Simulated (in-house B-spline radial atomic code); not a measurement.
Binding energies in Ra

NIST's tabulated ground configuration is [Rn] 7s2; each binding energy is the energy of the ion with one electron taken from that subshell, relaxed, less that of the parent. All numbers are computed (Dirac-Hartree-Fock, average of configuration; Fermi nucleus of rms radius 5.7211 fm) with a B-spline radial code for spherical atoms, not measured. Energies include first-order Breit, QED and recoil terms.

| subshell | X-ray name | binding energy (eV) | -ε (eV) | relaxation (eV) |
| --- | --- | --- | --- | --- |
| 1s | K | 103917 | 104647.9 | 101.3 |
| 2s | L1 | 19246.4 | 19392.1 | 60.9 |
| 2p1/2 | L2 | 18491.7 | 18642.4 | 66.4 |
| 2p3/2 | L3 | 15452.3 | 15563.1 | 61.1 |
| 3s | M1 | 4837.3 | 4889.4 | 34.4 |
| 3p1/2 | M2 | 4497.9 | 4550.7 | 35.9 |
| 3p3/2 | M3 | 3799.5 | 3841.9 | 33.0 |
| 3d3/2 | M4 | 3258.2 | 3301.2 | 36.5 |
| 3d5/2 | M5 | 3115.5 | 3155.4 | 35.5 |
| 4s | N1 | 1223.2 | 1243.1 | 15.7 |
| 4p1/2 | N2 | 1072.1 | 1091.6 | 15.8 |
| 4p3/2 | N3 | 892.8 | 908.8 | 14.3 |
| 4d3/2 | N4 | 649.2 | 664.5 | 14.4 |
| 4d5/2 | N5 | 615.9 | 630.2 | 14.0 |
| 4f5/2 | N6 | 294.8 | 309.0 | 14.5 |
| 4f7/2 | N7 | 286.9 | 300.6 | 14.3 |
| 5s | O1 | 265.2 | 272.2 | 6.2 |
| 5p1/2 | O2 | 206.9 | 213.4 | 5.9 |
| 5p3/2 | O3 | 168 | 173.4 | 5.3 |
| 5d3/2 | O4 | 80.26 | 84.84 | 4.61 |
| 5d5/2 | O5 | 74.67 | 78.99 | 4.43 |
| 6s | P1 | 42.33 | 44.21 | 1.77 |
| 6p1/2 | P2 | 24.78 | 26.50 | 1.67 |
| 6p3/2 | P3 | 18.8 | 20.15 | 1.36 |
| 7s | - | 4.35 | 4.52 | 0.17 |

Relaxation = -ε minus the binding energy without Breit, QED and recoil terms.

Emission lines follow as differences of binding energies, with λ = 12398.42 eV·Å / E:

| line | holes | energy (eV) | wavelength (Å) |
| --- | --- | --- | --- |
| K-L3 | 1s → 2p3/2 | 88464.3 | 0.14015 |
| K-L2 | 1s → 2p1/2 | 85424.9 | 0.14514 |
| K-M3 | 1s → 3p3/2 | 100117.1 | 0.12384 |
| L3-M5 | 2p3/2 → 3d5/2 | 12336.8 | 1.005 |
| L2-M4 | 2p1/2 → 3d3/2 | 15233.5 | 0.81389 |
| L1-M3 | 2s → 3p3/2 | 15446.9 | 0.80265 |
| L3-M1 | 2p3/2 → 3s | 10615.0 | 1.168 |
| L2-N4 | 2p1/2 → 4d3/2 | 17842.5 | 0.69488 |
| M5-N7 | 3d5/2 → 4f7/2 | 2828.6 | 4.3832 |
| M4-N6 | 3d3/2 → 4f5/2 | 2963.4 | 4.1838 |

Problem. What screening constant σ does Moseley's law, E = (3/4)·13.6057 eV·(Z - σ)², need for K-L3?

Solution. σ = -5.11.

Moseley's non-relativistic formula needs a falling, then negative, screening constant for heavy elements, because relativity binds the 1s electron more strongly than the formula allows.

Problem. What does it cost to remove both a 4d5/2 and a 7s electron?

Solution. 626.39 eV, which is 6.11 eV more than the two single binding energies together.

Problem. What does it cost to remove both a 4p3/2 and a 5p1/2 electron?

Solution. 1122.6 eV, which is 22.94 eV more than the two single binding energies together.

Problem. What does it cost to remove both a 1s and a 4d5/2 electron?

Solution. 104580 eV, which is 45.63 eV more than the two single binding energies together.

Cost: 39 timed runs behind this took 2.4 to 3.2 s of wall time each (median 2.8 s), on one thread (processor not recorded).
